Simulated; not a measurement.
`[AlH2][O]C[SeH]` + `O[SiH2]F` → `F[SiH2]OC[SeH]` + `[OH][AlH2]`  (substitution at a C–O bond)

Isolated molecules relaxed with PBE0-D4/def2-TZVP; ΔE leaves out vibrations. CCSD(T)/CBS adds triple-zeta CCSD(T) − MP2 to the extrapolated MP2 energy (def2 sets, frozen cores). This one scheme is used for every species. DFT in def2-TZVPP. HSE06 is defined as in plane-wave codes. For Se outer-core shells are correlated without core-valence functions, which leaves a few kJ/mol of doubt a bond. Scalar relativity is left out up to krypton. One conformer a species, not always the lowest. Close contacts that the SMILES don't draw, and that count in the energies: Se···Al 2.66 Å in `[AlH2][O]C[SeH]`.

| level | ΔE (kJ/mol) | difference from CCSD(T)/CBS |
| --- | --- | --- |
| BLYP-D4 | 14.8 | -4.2 |
| r2SCAN-D4 | 28.1 | 9.1 |
| B97M-V | 20.6 | 1.6 |
| r2SCAN0-D4 | 26.3 | 7.3 |
| HSE06-D4 | 27.2 | 8.2 |
| ωB97X-V | 17.2 | -1.8 |
| PBE | 28.6 | 9.6 |
| BHLYP | 13.1 | -5.9 |
| CAM-B3LYP | 11.9 | -7.1 |
| HF/def2-SVP | 7.0 | -12.0 |
| CCSD/def2-SVP | 15.1 | -3.9 |
| HF/def2-TZVPP | 7.2 | -11.8 |
| SCS-MP2/def2-TZVPP | 15.6 | -3.4 |
| CCSD(T)/def2-TZVPP | 19.1 | 0.1 |
| SCS-MP2/def2-QZVPP | 15.4 | -3.6 |
| MP2/CBS(def2) | 18.8 | -0.2 |
| CCSD(T)/CBS | 19.0 | 0 |

Largest T1 diagnostic among the species: 0.012.

In def2-TZVPP, CCSD(T) changes the Hartree–Fock value by +11.9 kJ/mol (the triples alone add +3.4 kJ/mol) and MP2 changes it by +11.6 kJ/mol. Leaving LDA and LC-ωPBE aside and taking each functional with its dispersion term where it has one, the values, not all of them listed here, spread over 16.9 kJ/mol, from CAM-B3LYP-D4 to r2SCAN-D4. LDA lies +3.0 kJ/mol from PBE without D4.

CCSD(T)/CBS has its own doubt, a few kJ/mol and more with outer-core shells, so smaller differences from it don't rank the levels.

Wall-clock times of runs on species here (5 to 10 atoms): BLYP-D4/def2-TZVPP single point (4 runs), 0.55 to 2.1 s each; CCSD(T)/def2-SVP single point (4 runs), 0.51 to 8 s each; B3LYP-D4/def2-TZVPP single point (4 runs), 0.85 to 4.7 s each; wB97X-V/def2-TZVPP single point (4 runs), 2.2 to 7 s each; PBE0-D4/def2-TZVP relaxation (4 runs), 2.9 to 52 s each; PBE0-D4/def2-TZVP vibrational analysis (4 runs), 22 s to 2.2 min each. They ran on 2 to 4 threads of Intel Xeon Platinum 8259CL or Intel Xeon Platinum 8488C (where recorded). Some hosts were shared, and the program was a development build.
